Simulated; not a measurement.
The dubnium ion Db2+, 103 electrons, occupied as [Rn] 5f14 6d2 7s1. Calculated with a radial shooting solver on a logarithmic mesh with Libxc functionals: scalar-relativistic Kohn-Sham, LDA (Slater exchange, VWN5 correlation), spin-polarised, spherical densities, point nucleus; open shells are filled with parallel spins first (spin-orbit coupling, left out, can overturn this in heavy ions); hard spherical wall at 12 bohr.

Radial electron density D(r) = 4 pi r^2 rho(r):

r (bohr),D(r) (e/bohr),spin D(r)
0.0006549,29.61,0.00108
0.0007624,35.15,0.00127
0.0008946,41.93,0.00150
0.001042,49.34,0.00174
0.001222,58.23,0.00202
0.001423,67.72,0.00231
0.00167,78.76,0.00262
0.001944,90.13,0.00292
0.002281,102.8,0.00321
0.002656,115.1,0.00344
0.003116,127.8,0.00360
0.003628,138.9,0.00362
0.004257,148.9,0.00348
0.004956,155.8,0.00315
0.005816,159.7,0.00257
0.006771,159.7,0.00182
0.007946,156.0,0.000869
0.00925,149.8,-0.0000419
0.01086,142.4,-0.000790
0.01264,137.3,-0.00103
0.01471,137.0,-0.000530
0.01726,144.3,0.00102
0.0201,159.2,0.00352
0.02359,180.6,0.00705
0.02746,200.7,0.0109
0.03222,213.9,0.0154
0.03751,213.3,0.0204
0.04402,199.2,0.0275
0.05125,181.0,0.0372
0.06014,170.4,0.0495
0.07001,177.1,0.0582
0.08216,197.2,0.0548
0.09565,211.7,0.0341
0.1122,204.0,0.00164
0.1307,175.8,-0.0158
0.1533,146.7,0.00436
0.1785,141.1,0.0537
0.2095,155.1,0.0917
0.2439,161.0,0.0763
0.2862,139.1,0.0274
0.3332,101.2,0.0179
0.3879,71.12,0.0772
0.4552,60.76,0.158
0.5299,61.65,0.171
0.6218,58.75,0.106
0.7239,49.06,0.0411
0.8495,36.85,0.0588
0.989,27.33,0.200
1.161,19.74,0.486
1.351,13.88,0.853
1.586,8.852,1.24
1.846,5.381,1.49
2.166,3.083,1.51
2.522,1.819,1.28
2.959,1.019,0.883
3.445,0.5312,0.503
4.043,0.2201,0.216
4.706,0.07415,0.0738
5.523,0.01715,0.0171
6.43,0.003012,0.00301
7.545,0.0003177,0.000318

D(r) has 5 maxima, at r = 0.00630, 0.0346, 0.0996, 0.236, 0.543 bohr, and minima at 0.0138, 0.0611, 0.170, 0.466 bohr, inside which lie 1.80, 10.61, 30.20, 63.12 electrons.

Timing: the calculation behind this took 0.32 s on one thread (processor not recorded).
